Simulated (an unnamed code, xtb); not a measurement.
**Two structures of BO2S−**

Structure X is `O=BO[S-]`, a singlet and structure Y is a singlet given by its coordinates. Both are isolated ions in the gas phase, relaxed with PBE0-D3(BJ)/def2-SVPD; the shapes shown needn't be the lowest conformers.

X (Å):

```
atom    x (Å)    y (Å)    z (Å)
   B   0.6038   0.0288  -0.2344
   O   1.8099  -0.1684  -0.3845
   O  -0.6906   0.0603  -0.0906
   S  -1.1755   1.8057   0.1291
```

Y (Å):

```xyz
4

B    -2.3766   -0.2371    0.9831
O    -2.9539   -1.2300    1.4631
O    -1.3570    0.6068    0.7573
S    -2.6240    1.4406   -0.2494
```

Close contacts (Å): B1–O2 1.24, B1–O3 1.34, B1–S4 2.10, O3–S4 1.82.

Energies in hartree; the thermal terms are from PBE0-D3(BJ)/def2-SVPD harmonic frequencies (ideal gas, rigid rotor, one conformer each, 298.15 K, 1 atm) and include the zero-point energy:

```
                               X           Y
E, CCSD(T)/def2-SVPD  −572.435473  −572.430668
    E, MP2/def2-SVPD  −572.397532  −572.394817
  E, MP2/def2-TZVPPD  −572.862558  −572.863609
   zero-point energy     0.011015     0.010540
        H(298 K) − E     0.016176     0.015649
        G(298 K) − E    −0.016580    −0.016692
```

Correct the CCSD(T) difference for the basis set by the MP2 change, then work out ΔE, ΔE₀, ΔH and ΔG for X → Y in kJ/mol (1 Eh = 2625.50 kJ/mol) and the equilibrium ratio [Y]/[X].

1. Differences Y − X: CCSD(T) +0.004805, MP2 in the small set +0.002715, MP2 in the large set −0.001051 Eh.
2. ΔE = +0.004805 + (−0.001051 − (+0.002715)) = +0.001039 Eh = +2.73 kJ/mol.
3. ΔE₀ = ΔE + ΔZPE = +0.001039 + (−0.000475) Eh = +1.48 kJ/mol.
4. ΔH = ΔE + (−0.000527) Eh = +1.34 kJ/mol.
5. ΔG = ΔE + (−0.000112) Eh = +2.43 kJ/mol, so ΔS = (ΔH − ΔG)/T = −3.7 J/(mol K).
6. kT = 0.9442 mEh, so K = [Y]/[X] = exp(−ΔG/kT) = exp(−0.98) ≈ 0.37.

The two are too close for this level to say which is favoured. An error of 4 kJ/mol in ΔG would change K by a factor of 5. Mirror images and further conformers aren't counted.

Other levels gave ΔE = +8.3 (GFN2-xTB); −11.6 (HF/STO-3G, GFN2-xTB geometries); −5.0 (r2SCAN-D4/def2-SVPD, GFN2-xTB geometries); +0.6 (PBE0-D3(BJ)/def2-SVPD); +39.4 (HF/def2-SVPD); +7.1 (MP2/def2-SVPD); +12.6 (CCSD(T)/def2-SVPD) kJ/mol. The correlated steps freeze 8 core orbitals. Programs: unnamed code, xtb 6.7.1.

Wall-clock times with 4 atoms in the input: unnamed code (12 runs), 0.7 s to 2.5 min each. They ran on one thread of Intel Xeon at 2.5 GHz (Skylake/Cascade Lake). The times give a sense of scale. The hosts were shared with other jobs. The unnamed code was a development build.
